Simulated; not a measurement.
`N#[C][Ge]([F])([F])[Cl]` + H₂ → `N#[C][GeH]([F])[Cl]` + H–F at 400 K and 1 bar (hydrogenolysis of a Ge–F bond).

Isolated molecules relaxed with PBE0-D4/def2-TZVP; ΔE leaves out vibrations. CBS: MP2 limit from def2 TZ/QZ plus the TZ coupled-cluster correction, frozen cores. This one scheme is used for every species. For Ge outer-core shells are correlated without core-valence functions, which leaves a few kJ/mol of doubt a bond. Scalar relativity is left out up to krypton.

```csv
species,CCSD(T)/CBS energy (Eh),H − E (kJ/mol),S (J/(mol·K))
`N#[C][Ge]([F])([F])[Cl]`,-2828.32527,70.8,393.7
H₂,-1.17544,38.0,139.0
`N#[C][GeH]([F])[Cl]`,-2729.09452,81.7,370.4
H–F,-100.39570,36.5,182.2
```

H − E and S are ideal-gas, rigid-rotor, harmonic terms from PBE0-D4/def2-TZVP, for one conformer and one mirror image of each species. For small species the MP2-based limit differs from directly extrapolated CCSD(T) by up to some mEh (0.8 for H₂); such offsets cancel only in part. 1 Eh = 2625.50 kJ/mol, R = 8.31446 J/(mol·K).

Q: By hand: ΔE, ΔH, ΔS and ΔG.

A: ΔE = (-2729.09452) + (-100.39570) − (-2828.32527) − (-1.17544) = 0.01049 Eh = 27.5 kJ/mol. Δ(H − E) = 81.7 + 36.5 − 70.8 − 38.0 = 9.4, so ΔH = 36.9 kJ/mol. ΔS = 370.4 + 182.2 − 393.7 − 139.0 = 19.9 J/(mol·K). ΔG = 36.9 − 400 × (19.9)/1000 = 28.9 kJ/mol.

Q: By hand: the equilibrium constant, and the temperature at which ΔG would vanish if ΔH and ΔS stayed fixed.

A: log₁₀ K = −ΔG/(RT ln 10) = -3.8. ΔG = 0 at ΔH/ΔS = 1854 K, though so small a ΔS makes that figure unsure.

ΔH outweighs TΔS. A doubt of 5 kJ/mol in ΔE shifts log₁₀ K by 0.7 here. Other conformers and mirror images would add mixing entropy, several J/(mol·K) or more a flexible species. These are equilibria of isolated gas molecules and say nothing of rates. Largest T1 diagnostic: 0.013 (customary marks: 0.02 for closed shells, 0.045 for open ones).

Wall times of runs on species here (2 to 6 atoms): PBE0-D4/def2-TZVP relaxation (4 runs), 0.15 to 21 s each; PBE0-D4/def2-TZVP vibrational analysis (4 runs), 0.15 to 75 s each. They ran on 2 to 4 threads of Arm Neoverse V1 or Intel Xeon 6975P-C (where recorded). Some hosts were shared with other jobs. The program was a development build.
